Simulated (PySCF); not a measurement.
3-bromoaniline, C6H6BrN.
SMILES with atom numbers: `[NH2:1][c:2]1[cH:3][cH:4][cH:5][c:6]([Br:7])[cH:8]1` (hydrogens: H9, H10 on N1; H11 on C3; H12 on C4; H13 on C5; H14 on C8)

The closed-shell SCF was solved with PySCF and density fitting under several settings on one GFN2-xTB geometry (grid level 2 and gas phase unless stated).

```csv
settings,basis functions,SCF cycles,E (Eh),HOMO (eV),LUMO (eV),dipole (D)
PBE0/pcSseg-1,190,12,-2860.2144,-6.17,-0.36,3.23
PBE0/def2-SVPD,229,12,-2860.0299,-6.23,-0.47,3.22
PBE0/ANO-RCC-VDZP,155,12,-2838.7589,-6.08,-0.18,3.38
PW91/pcSseg-0,100,13,-2857.7320,-5.04,-1.05,3.35
"PBE0/cc-pVDZ, fitting basis def2-qzvpp-jkfit, energy threshold 1e-07 Eh",155,9,-2860.5190,-5.98,-0.13,3.31
```

Q: Estimate the rows for these settings: (1) PBE0/STO-3G; (2) PBE0/6-31G*; (3) revPBE/def2-SVPD.

A: 
| settings | basis functions | SCF cycles | E (Eh) | HOMO (eV) | LUMO (eV) | dipole (D) |
| --- | --- | --- | --- | --- | --- | --- |
| PBE0/STO-3G | 59 | 11 | -2828.9322 | -3.86 | 2.89 | 2.96 |
| PBE0/6-31G* | 142 | 12 | -2860.2101 | -5.90 | 0.03 | 3.39 |
| revPBE/def2-SVPD | 229 | 13 | -2860.3664 | -5.14 | -1.22 | 3.25 |

Q: Over all rows, what range does the HOMO–LUMO gap span?

A: From 3.92 eV (revPBE/def2-SVPD) to 6.75 eV (PBE0/STO-3G). The functional of the narrowest has no exact exchange, that of the widest 25 % exact exchange.

Q: And the dipole moment?

A: From 2.96 D (PBE0/STO-3G) to 3.39 D (PBE0/6-31G*); the largest is 1.15 times the smallest, and the median is 3.28 D.

Q: Compare two rows with the functional PBE0: PBE0/cc-pVDZ, fitting basis def2-qzvpp-jkfit, energy threshold 1e-07 Eh and PBE0/def2-SVPD. Which energy is lower, and by how much?

A: PBE0/cc-pVDZ, fitting basis def2-qzvpp-jkfit, energy threshold 1e-07 Eh (155 functions) lies 0.4891 Eh or 307 kcal/mol below PBE0/def2-SVPD (229 functions). The smaller set gives the lower energy; the two sets aren't nested, so the variational bound doesn't order them by size.

Cycle counts include a coarse-grid stage where the run had one. All basis functions are spherical, in the Pople sets too. ANO-RCC sets were contracted for a scalar-relativistic Hamiltonian, but ran non-relativistically here.

Shape of the structure used: `[NH2:1][c:2]1[cH:3][cH:4][cH:5][c:6]([Br:7])[cH:8]1`: H–N1–C2–C3 -20°, H–N1–C2–C3 -164°.

Run times: 8 timed runs behind this (inputs of 14 atoms) took 6.8 to 59 s of wall time each (median 39 s), on one thread of Arm Neoverse V1. Of these: PBE0/STO-3G NMR shielding, 6.8 s; PW91/pcSseg-0 indirect spin-spin coupling, 17 s; PBE0/6-31G* indirect spin-spin coupling, 35 s; PBE0/cc-pVDZ indirect spin-spin coupling, 40 s; PBE0/ANO-RCC-VDZP indirect spin-spin coupling, 51 s; TDDFT PBE0/def2-SVPD, 58 s. This isn't a like-for-like benchmark. The hosts were shared, so the times are rough.
